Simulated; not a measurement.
A nudged elastic band was laid between two geometries of CH₄BOSb (8 atoms, charge 0, multiplicity 1).

Level of theory: RKS PBE-D4/def2-SVP.

```json
{
  "movable images": "7",
  "climbing image": "yes",
  "spring": "5.0 eV/Å²",
  "optimiser": "quadratic models (default)",
  "start path": "IDPP",
  "force threshold": "0.03 eV/Å",
  "iteration limit": "60",
  "end points": "relaxed"
}
```

Image 0:

```xyz
8
Properties=species:S:1:pos:R:3
O -0.083 1.141 -0.886
Sb -1.805 -0.454 -0.371
B 0.273 0.437 0.355
C 0.322 -1.083 0.069
H -0.309 2.075 -0.699
H 0.497 1.073 1.363
H 0.790 -1.502 -0.838
H 0.407 -1.744 0.951
```

Image 8:

```xyz
8
Properties=species:S:1:pos:R:3
O -0.314 1.415 -0.539
Sb -1.855 -0.363 -0.187
B 0.191 0.527 0.540
C 0.348 -0.929 0.044
H 0.047 1.148 -1.408
H 0.361 1.048 1.618
H 0.789 -1.196 -0.934
H 0.524 -1.707 0.810
```

(1) Which bonds break or form, and what moves?

(2) Give the energies along the band, and the barrier.

(3) What is the geometry of the highest image?

(4) What are the harmonic wavenumbers there?

Results:

(1) No bond is made or broken. The dihedral H5–O1–B3–H6 goes from -14 to 147°.

(2) The forces met the threshold. The highest image is number 4 of 0 to 8, 0.48 eV above the first end and 0.37 eV above the last; the last end lies 0.11 eV above the first. A vibrational analysis at the climbing image gives one clearly imaginary mode, 697i cm⁻¹: a first-order saddle point.

```tsv
image	path coordinate (Å)	energy (eV)	dihedral H5–O1–B3–H6 (°)
0	0.00	0.00	-14
1	0.22	0.03	-5
2	0.44	0.17	11
3	0.66	0.37	37
4	0.88	0.48	68
5	1.12	0.38	96
6	1.36	0.24	118
7	1.59	0.14	135
8	1.83	0.11	147
```

(3) 
```xyz
8
Properties=species:S:1:pos:R:3
O -0.472 1.191 -0.617
Sb -1.777 -0.715 -0.350
B 0.146 0.464 0.492
C 0.440 -0.994 0.048
H -0.149 1.938 -1.143
H 0.312 1.023 1.557
H 0.958 -1.237 -0.896
H 0.634 -1.727 0.855
```

(4) 697i, 244, 292, 337, 487, 664, 747, 786, 806, 872, 942, 977, 1127, 1348, 2577, 3030, 3121, 3789 cm⁻¹.

The run took 3.1 min on 1 CPU thread of a shared host.
